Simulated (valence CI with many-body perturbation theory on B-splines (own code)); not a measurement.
## Cm³²⁺: calculated level list

Method: valence CI with perturbative core correlation (CI+MBPT): four valence electrons over a frozen Dirac-Fock core [Kr] 4d10 4f14, radial functions for each j: 9 s, 9 p, 8 d, 6 f, 3 g, 1 h, with the one-electron correlation potential Σ1, the two-electron term Σ2, the three-electron term Σ3, Breit, model QED; selected CI, second order for the rest, scaled by the run's own slope (own B-spline code, finite nucleus).

The last digits are not significant, and no measured levels were compared; by estimate large intervals hold to a few tenths of a per cent, small ones and those within an open d or f shell to about a per cent. The list stops below the first excitations out of the core.

Levels 1 to 7 of 7, with energies above the lowest level, (5s^2 5p1/2^2) J=0. "Leading %" is the weight of the configuration and term that name the level; weights of strongly mixed levels are sums over their largest components and can fall short, so below about 35 % the name and the second component can differ from the true leading terms, or belong to a minority configuration. In the jj column 3d3/2^4 stands for four electrons in 3d with j = 3/2. Lifetimes count E1, E2, E3, M1 and M2 decay at the calculated energies, and are blank where another channel may lead or the interval is too uncertain; long ones can be off by a factor of two.

```json
{"No.": "1", "Configuration": "5s²5p²", "Term": "³P", "J": "0", "E (eV)": "0.00", "Leading %": "69", "Lifetime": "", "Leading jj": "5s^2 5p1/2^2 (100 %)"}
{"No.": "2", "Configuration": "5s²5p²", "Term": "³P", "J": "1", "E (eV)": "90.30", "Leading %": "100", "Lifetime": "223 ns", "Leading jj": "5s^2 5p1/2 5p3/2 (100 %)"}
{"No.": "3", "Configuration": "5s²5p²", "Term": "¹D", "J": "2", "E (eV)": "93.11", "Leading %": "64", "Lifetime": "1.59 μs", "Leading jj": "5s^2 5p1/2 5p3/2 (99 %)"}
{"No.": "4", "Configuration": "5s5p³", "Term": "³P°", "J": "2", "E (eV)": "165.08", "Leading %": "47", "Lifetime": "43.7 ps", "Leading jj": "5s 5p1/2^2 5p3/2 (98 %)"}
{"No.": "5", "Configuration": "5s5p³", "Term": "³D°", "J": "1", "E (eV)": "174.34", "Leading %": "33", "Lifetime": "2.03 ps", "Leading jj": "5s 5p1/2^2 5p3/2 (96 %)"}
{"No.": "6", "Configuration": "5s²5p²", "Term": "³P", "J": "2", "E (eV)": "185.64", "Leading %": "64", "Lifetime": "91.6 ns", "Leading jj": "5s^2 5p3/2^2 (99 %)"}
{"No.": "7", "Configuration": "5s²5p²", "Term": "¹S", "J": "0", "E (eV)": "191.74", "Leading %": "68", "Lifetime": "79.8 ns", "Leading jj": "5s^2 5p3/2^2 (99 %)"}
```

The ionisation energy to 5s²5p ²P°1/2 of the next ion comes out as 1140.2 eV (NIST: 1140 ± 60 eV (theoretical)). All 7 levels together are meant to be complete up to 203.12 eV.

Run time: the calculation behind this took 97 s of wall time on one thread of AMD EPYC 7R43 (Zen 3). The host was shared with other jobs, which can slow a run.
